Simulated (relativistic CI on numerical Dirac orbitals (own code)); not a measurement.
Computed by Dirac-Coulomb-Breit CI, orbitals from a KLI potential per configuration, a model potential for QED, unscaled Slater integrals (own radial code, finite nucleus).

Configuration list (outside the closed core 1s2): 2s, 2p, 3s, 3p, 3d, 4s, 4p, 4d, 4f, 5s, 5p, 5d, 5f, 5g, 6s, 6p, 6d. Levels of other configurations are missing.

At this charge energies of transitions that change n are usually good to better than 1 %, and those within a shell (Δn = 0) to a few per cent.

Outline of the computed level scheme of Fl CXII. Lowest level of each configuration: 2s 2S_1/2 at 0.0 eV; 2p 2P°_1/2 at 258.8 eV; 3s 2S_1/2 at 33771.5 eV; 3p 2P°_1/2 at 33820.6 eV; 3d 2D_3/2 at 37693.8 eV; 4s 2S_1/2 at 44926.5 eV; 4p 2P°_1/2 at 44943.4 eV; 4d 2D_3/2 at 46540.5 eV; 4f 2F°_5/2 at 46880.9 eV.

Some strong electric-dipole decays among the lowest 15 levels: 3d 2D_3/2 → 2p 2P°_1/2 (1.1e+16 s⁻¹); 3d 2D_5/2 → 2p 2P°_3/2 (9.9e+15 s⁻¹); 3p 2P°_1/2 → 2s 2S_1/2 (6.7e+15 s⁻¹); 4d 2D_3/2 → 2p 2P°_1/2 (4.4e+15 s⁻¹); 4d 2D_5/2 → 2p 2P°_3/2 (3.3e+15 s⁻¹); 3s 2S_1/2 → 2p 2P°_3/2 (2.6e+15 s⁻¹); 4p 2P°_1/2 → 2s 2S_1/2 (2.6e+15 s⁻¹); 4f 2F°_5/2 → 3d 2D_3/2 (2.2e+15 s⁻¹).

Timing: the run behind this took 2.1 s (wall time) on one thread (processor not recorded).
